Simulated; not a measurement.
CH₂I, charge +1, singlet, geometry from GFN2-xTB (a state made from the parent by changing its charge) (core potentials on I), with bond 2-1 at 1.8 times its length; CASSCF(2,2)/def2-SVP.

Here is a job for the program.
Input:
```yaml
crystal:
  periodic: [false, false, false]
  atoms:
    - {symbol: C, position_ang: [-1.70034796, 0.01204013, -0.01179276]}
    - {symbol: I, position_ang: [1.85957004, -0.01316757, 0.01289705]}
    - {symbol: H, position_ang: [-2.24278435, 0.95971606, -0.04038241]}
    - {symbol: H, position_ang: [-2.25649394, -0.92785676, 0.00917768]}
basis:
  gaussian:
    orbitals: def2-SVP
hamiltonian:
  xc: hf
total_charge: 1
magnetization: {spin_polarized: false}
correlation: {active_space: {window: {electrons: 2, orbitals: 2}}}
```

### Question
What does the program print? Leave out banner, timings and long lists.

### Answer

```
Functional definition: HF
589 factors; integrals over basis functions are off by at most 4.5e-4 eV
mean field evaluation 1: about -9112.2500 eV, gradient 3.0e1 eV
mean field evaluation 2: about -9112.2504 eV, gradient 3.0e1 eV
mean field evaluation 4: about -9118.1894 eV, gradient 8.6e0 eV
mean field evaluation 8: about -9119.2793 eV, gradient 4.4e-1 eV
mean field evaluation 16: about -9119.2799 eV, gradient 2.6e-6 eV
mean field evaluation 32: about -9117.5979 eV, gradient 5.4e0 eV
mean field -9119.27994462 eV, -335.1273566949 hartree, gradient 2.7e-6 eV, S^2 0.000000; 7 other end points of the search recorded, 0 dependent functions left out
reference -9119.27994462 eV, -335.1273566949 hartree; 16, 16 occupied and 34, 34 virtual orbitals, 589 factors
state -9120.82611110 eV, -335.1841772649 hartree
Total energy: -9120.82611110 eV, -335.1841772649 hartree
```
